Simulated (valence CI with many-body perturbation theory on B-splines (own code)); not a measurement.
# Ra⁶⁵⁺ in brief

Method: relativistic CI+MBPT: five valence electrons over a frozen Dirac-Fock core [Ar], a basis of 7 s, 7 p, 8 d, 6 f, 4 g, 1 h functions for each j, with the one-electron correlation potential Σ1, the two-electron term Σ2, the three-electron term Σ3, Breit, model QED; selected CI, second order for the rest (own B-spline code, finite nucleus).

The last digits are not significant, and no measured levels were compared; by estimate large intervals hold to a few tenths of a per cent, small ones and those within an open d or f shell to about a per cent. The list stops below the first excitations out of the core. Only levels of the ground parity were solved; by the run's estimate the other parity begins above the list, which can be wrong where configurations are misplaced.

Levels are named by their leading jj configuration (3d3/2^4 stands for four electrons in 3d with j = 3/2), which in mixed levels can hold well under half, so a name can repeat and another be missing.

Rates and lifetimes use the calculated energies. Strong lines usually hold to 10 to 20 %, long lifetimes can be off by a factor of two.

Question: What is the ground level?

Answer: (3d3/2^4 3d5/2) J=5/2, composition 28 % 3d5 2D + 22 % 3d5 4P + 20 % 3d5 2F, g = 1.225.

Question: How well does LS coupling describe the low levels?

Answer: Among the lowest 13 levels the leading LS term, summed over configurations, holds 41 % on average. For single configurations the figures are 41 % in LS and 99 % in jj coupling. Terms mix most in the J = 5/2 level at 0 cm⁻¹, where the leading one holds 28 %.

Question: What is the ionisation energy?

Answer: 7383.4 eV; NIST lists 7380 ± 30 eV (theoretical).

The calculation behind this took 1.7 min (wall time) on one thread of Intel Xeon 6975P-C (Granite Rapids). The host was shared with other jobs.
